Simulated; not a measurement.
Ideal-gas functions of `O[Si](O)(O)F` at 400 K and 1 bar, from a frequency run at PBE0-D4/def2-TZVP.

Molar mass 98.1 g/mol, point group C3 (symmetry number 3), electronic degeneracy 1, moments of inertia 125.381, 125.419, 127.351 u Å². Harmonic wavenumbers (cm⁻¹, unscaled): 128, 130, 252, 303, 303, 371, 371, 380, 774, 813, 813, 832, 947, 1024, 1025, 3935, 3935, 3937.

Use S(trans) = R[1.5 ln M + 2.5 ln T − 1.1517]; rotational temperatures θ = 24.2544 K / I; S(rot) = R[ln(√π/σ · √(T³/θAθBθC)) + 1.5]; for each mode x = 1.438777 ν̃/T, S = R[x/(eˣ − 1) − ln(1 − e⁻ˣ)] and H = RT x/(eˣ − 1); 1 cm⁻¹ = 0.0119627 kJ/mol; R = 8.31446 J/(mol·K).

Question: By hand: the entropy, in J/(mol·K).

Answer: Translation 172.2. Rotation: θ = 0.1934, 0.1934, 0.1905 K, giving 103.4. Vibration, mode by mode: 14.84, 14.71, 9.41, 8.00, 8.00, 6.51, 6.51, 6.33, 2.05, 1.84, 1.84, 1.74, 1.25, 1.00, 1.00, 0.00, 0.00, 0.00, in all 85.0. Electronic 0.0. Sum 360.6 J/(mol·K).

Question: By hand: H − E and G − E in kJ/mol, counted from the electronic energy.

Answer: Zero-point energy ½ × 20273 × 0.0119627 = 121.3; thermal vibration 18.9; translation, rotation and pV give 4 RT = 13.3. H − E = 153.5 kJ/mol, and G − E = 153.5 − 400 × 360.6/1000 = 9.3 kJ/mol.

Vibration gives 24 % of the entropy, 29.5 J/(mol·K) of it from the modes under 150 cm⁻¹: soft modes count most, and the harmonic formula is weakest for them. The sum counts one conformer and one mirror image; others add a mixing term.

Wall-clock times of runs on this molecule (8 atoms): PBE0-D4/def2-TZVP relaxation, 26 s; PBE0-D4/def2-TZVP vibrational analysis, 1.8 min. They ran on 2 threads (processor not recorded). The program was a development build.
